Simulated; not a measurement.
Relaxation path of BH3N (intended: SMILES B[NH]) (torsions set: H3-B1-N2-H5 = 60 deg). Calculation: PBE0-D3(BJ)/def2-TZVP, unrestricted as run.

```xyz
5

B     -0.4158     0.1528     0.0984
N      0.8457    -0.1826     0.0639
H     -1.2857    -0.6421     0.0614
H     -0.7645     1.2862     0.1658
H      1.6203    -0.6144    -0.3893
```
Charge 0, spin multiplicity 2.

Energy above the end point at the optimiser's evaluations (trial steps that it rejected included):

(evaluation, kcal/mol): (1, 1.48); (2, 0.68); (3, 0.28); (4, 0.23); (5, 0.05); (6, 0.07); (7, 0.00); (8, 0.00); (9, 0.00); (10, 0.00)

Distances along the way (Å):

| evaluation | B1–H3 | B1–N2 | B1–H4 |
|---|---|---|---|
| 1 | 1.18 | 1.31 | 1.19 |
| 2 | 1.20 | 1.33 | 1.21 |
| 4 | 1.21 | 1.33 | 1.20 |
| 6 | 1.21 | 1.32 | 1.21 |
| 8 | 1.21 | 1.33 | 1.20 |
| 10 | 1.21 | 1.33 | 1.20 |

Outcome: the intended bonds are there; minimum (Cs). <S²> = 0.76.
